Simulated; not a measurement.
Reactions of C$_{2}$H$_{8}$BNO (`CCB(N)O`).

Computed with an electronic-structure code on PBE0-D4/def2-TZVP structures; ΔE is electronic, products minus reactants. CCSD(T)/CBS is the MP2 limit (def2-TZVPP, def2-QZVPP) plus CCSD(T) − MP2 in def2-TZVPP, frozen cores. This one scheme is used for every species. DFT in def2-TZVPP. For Se outer-core shells are correlated without core-valence functions, which leaves a few kJ/mol of doubt a bond. Scalar relativity is left out up to krypton. One conformer a species, not always the lowest.

```csv
reaction,B2PLYP (kJ/mol)
`CCB(N)O` + `C[Se]C` → `CCBO` + `C[Se]CN`,174
`CCB(N)O` → `BNC(C)O`,214
`CCB(N)O` + `CCB(S)O[SiH3]` → `CCB(N)S` + `CCB(O)O[SiH3]`,-23
`CCB(N)O` + `C[N](C)[AlH2]` → `CB(N)O` + `CC[N](C)[AlH2]`,-16
`CCB(N)O` → `CBOCN`,192
`CCB(N)O` → `COB(C)N`,36
`CCB(N)O` + H₂ → `CCBO` + NH₃,83
`CCB(N)O` + CH₃NH₂ → `CNB(N)O` + `CC`,-92
`CCB(N)O` → `CNB(C)O`,23
`CCB(N)O` + `CCCCOC` → `CCB(O)OC` + `CCCCN`,-21
```

Problem. Give the CCSD(T)/CBS values in the same order. (Best estimate.)

Solution. The program gave: 174, 214, -24, -19, 197, 41, 85, -89, 25, -25 kJ/mol.

Largest T1 diagnostic: 0.012, for `C[N](C)[AlH2]`.

Wall-clock times of runs on species here: PBE0-D4/def2-TZVP vibrational analysis (11 runs), 0.15 s to 5.2 min each. They ran on 2 to 4 threads of AMD EPYC 7R13 or Arm Neoverse V1 (where recorded). Some shared hosts; development build.
